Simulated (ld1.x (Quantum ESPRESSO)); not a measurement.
**revPBE PAW dataset for lutetium (Lu), non-relativistic all-electron reference.**

- Element: Lu (Z = 71)
- Generator: ld1.x (Quantum ESPRESSO) 7.5
- Type: PAW
- Functional: revPBE
- Relativity: non-relativistic
- Frozen core: [Kr] 4d10 4f14
- Valence charge: 11
- Reference configuration: 5s2 5p6 5d2 6s1 6p0
- Partial waves: 5s (bound): rcut 1.65, rcutus 1.80 bohr; 6s (bound): rcut 1.65, rcutus 1.80 bohr; 5p (bound): rcut 2.00, rcutus 2.10 bohr; 6p (bound, empty): rcut 2.00, rcutus 2.10 bohr; 5d (bound): rcut 1.55, rcutus 2.05 bohr; 5d channel at 0.45 Ry: rcut 1.55, rcutus 2.05 bohr
- Local potential: all-electron potential smoothed inside 1.65 bohr (lloc = -1)
- Core correction: a·sin(br)/r model core, default radius (ld1.x builds one for every PAW set, though the input has nlcc=.false.)
- Augmentation charge: BESSEL, radius 1.15 bohr

All-electron outer shells of the reference configuration (revPBE, non-relativistic, ld1.x):

```json
{"shell": "4d", "level (eV)": "-192.01", "outermost node (bohr)": "0.23", "outermost maximum (bohr)": "0.48"}
{"shell": "5s", "level (eV)": "-49.11", "outermost node (bohr)": "0.61", "outermost maximum (bohr)": "1.13"}
{"shell": "5p", "level (eV)": "-28.50", "outermost node (bohr)": "0.63", "outermost maximum (bohr)": "1.25"}
{"shell": "4f", "level (eV)": "-13.49", "outermost node (bohr)": "–", "outermost maximum (bohr)": "0.46"}
{"shell": "6s", "level (eV)": "-3.55", "outermost node (bohr)": "1.56", "outermost maximum (bohr)": "3.49"}
{"shell": "5d", "level (eV)": "-1.64", "outermost node (bohr)": "0.69", "outermost maximum (bohr)": "1.82"}
{"shell": "6p", "level (eV)": "-1.21", "outermost node (bohr)": "1.81", "outermost maximum (bohr)": "4.65"}
```

(1) Is a potential produced?

## Answers

(1) No. ld1.x (Quantum ESPRESSO) 7.5 stopped with "new_paw_hamiltonian: negative rho": the spherical valence density built from the smooth waves and the augmentation charge turned negative at some radius.

The calculation behind this lasted 0.15 s of wall time on one thread (processor not recorded).
